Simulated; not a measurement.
Calculated with an electronic-structure code (gas phase, PBE0-D4/def2-TZVP geometries, no zero-point term in ΔE). CCSD(T)/CBS adds triple-zeta CCSD(T) − MP2 to the extrapolated MP2 energy (def2 sets, frozen cores). DFT in def2-TZVPP. HSE06 is defined as in plane-wave codes. Each species was taken in one conformer, which may not be the lowest.

Consider the formal exchange of groups at the Si–S bond: `OCS[SiH3]` + `CBCl` → `CB([SiH3])Cl` + `OCS`.

`OCS[SiH3]`:

Z-matrix (Å, degrees):
```
C
S 1 1.838
O 1 1.389 2 114.6
H 1 1.096 2 108.3 3 126.8
H 1 1.090 2 105.2 3 -117.2
Si 2 2.126 1 98.7 3 -86.6
H 3 0.962 1 109.1 2 62.5
H 6 1.487 2 111.4 1 -64.8
H 6 1.482 2 107.2 1 174.2
H 6 1.491 2 110.7 1 54.8
```

`CBCl`:

```xyz
7

C    -0.369    0.615   -0.061
B     0.335   -0.753    0.105
Cl    2.048   -0.948   -0.197
H     0.286    1.438   -0.347
H    -0.889    0.874    0.870
H    -1.166    0.516   -0.809
H    -0.246   -1.742    0.439
```

`CB([SiH3])Cl`:

Z-matrix (Å, degrees):
```
C
B 1 1.552
H 1 1.095 2 111.1
H 1 1.099 2 107.6 3 -114.2
H 1 1.091 2 114.7 3 125.2
Si 2 2.026 1 124.7 3 45.7
Cl 2 1.759 1 119.5 3 -134.8
H 6 1.490 2 108.9 1 -113.3
H 6 1.489 2 110.6 1 128.1
H 6 1.490 2 112.4 1 6.5
```

`OCS`:

Cartesian coordinates in Å:
```
O -1.150 0.025 0.472
C 0.007 -0.234 -0.284
S 1.463 -0.197 0.762
H -1.903 0.036 -0.128
H 0.003 -1.244 -0.712
H 0.129 0.487 -1.098
H 1.451 1.127 0.988
```

```json
{"level": "HSE06", "ΔE (kJ/mol)": "78.0"}
{"level": "MP2/def2-TZVPP", "ΔE (kJ/mol)": "87.2"}
```

Problem. What does CCSD(T)/CBS give? (Best estimate.)

Solution. Computed: +80.7 kJ/mol. The listed levels differ from it by -2.7, 6.5 kJ/mol.

Largest T1 diagnostic among the species: 0.012.

From BLYP to BHLYP (50 % exact exchange), in def2-TZVPP and without D4, ΔE moves by +5.2 kJ/mol. At CCSD(T), def2-SVP lies −9.3 kJ/mol from the extrapolated value and def2-TZVPP −2.3 kJ/mol.

CCSD(T)/CBS has its own doubt, a few kJ/mol and more with outer-core shells, so smaller differences from it don't rank the levels.

Wall times of runs on species here (7 to 10 atoms): CCSD(T)/def2-SVP single point (4 runs), 0.7 to 5.5 s each; PBE0-D4/def2-TZVPP single point (4 runs), 1.2 to 6.5 s each; PBE0-D4/def2-TZVP relaxation (4 runs), 9 s to 4.2 min each; CCSD(T)/def2-TZVPP single point (4 runs), 12 s to 2.1 min each; PBE0-D4/def2-TZVP vibrational analysis (4 runs), 35 s to 7.9 min each. They ran on 2 threads of Arm Neoverse V1 or Intel Xeon Platinum 8488C (where recorded). Some hosts were shared, and the program was a development build.
